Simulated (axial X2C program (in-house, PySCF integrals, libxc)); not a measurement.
**Worked dissociation energy of RaP⁺: PW91, with spin–orbit coupling**

All values were computed with an in-house all-electron X2C program for linear molecules (integrals from PySCF). Two-component (2c) means X2C with spin–orbit coupling and atomic mean-field two-electron Coulomb and Gaunt terms. Basis: Ra dyall-cv3z [15s17p11d7f1g], P dyall-v3z [8s7p2d1f] (cores contracted in-house); Gaussian nuclei, density fitting, unrestricted open shells. Masses: Ra 226.025 u, P 30.974 u.

Molecular state: Ω = 1 (⟨Sz⟩ = 1.00, ⟨Lz⟩ = 0.00 at PW91).

| Item | Value |
| --- | --- |
| E(Ra+) (2M_J = 1) | -25001.746352 hartree |
| E(P) (2M_J = 3) | -342.039748 hartree |
| E(RaP⁺) at Re | -25343.844298 hartree |
| ωe | 223.6 cm⁻¹ |
| ωexe | 0.736 cm⁻¹ |

Question: Work out De and D0.

Answer: De = -25001.746352 + (-342.039748) − (-25343.844298) = 0.05820 hartree = 1.584 eV. The zero-point energy is ωe/2 − ωexe/4 = 112 cm⁻¹ = 0.014 eV, so D0 = 1.570 eV.

The state is one determinant whose occupation by symmetry is held fixed; it was picked as the lowest of a PBE0 search that is not exhaustive. Dissociation energies refer to the lowest single-determinant-based atoms at the same level and basis. Density functionals use the spin component along the axis (collinear). Other states lie close and PBE0, whose exact exchange favours high spin, may order them wrongly; the determinant shown need not be the ground state. The nearest other 2c determinant of the search, Ω = 2, lies 0.59 eV up at the distance of the search. With several unpaired electrons one determinant need not be a pure state. Open-shell Ω = 0 determinants with evenly filled partner blocks cannot be reached by this program, so the Ω shown need not be the lowest component. This is the Ω = 1 component of a π² triplet; the 0⁺ component is not one determinant and can lie lowest.

Each atomic determinant is the lowest at this level and need not be a pure J level. Totals compare only within one Hamiltonian and basis.

Run time: the calculation behind this (2 atoms in its input) took 3.4 s (wall time) on one thread of Arm Neoverse V2. The host was shared with other jobs.
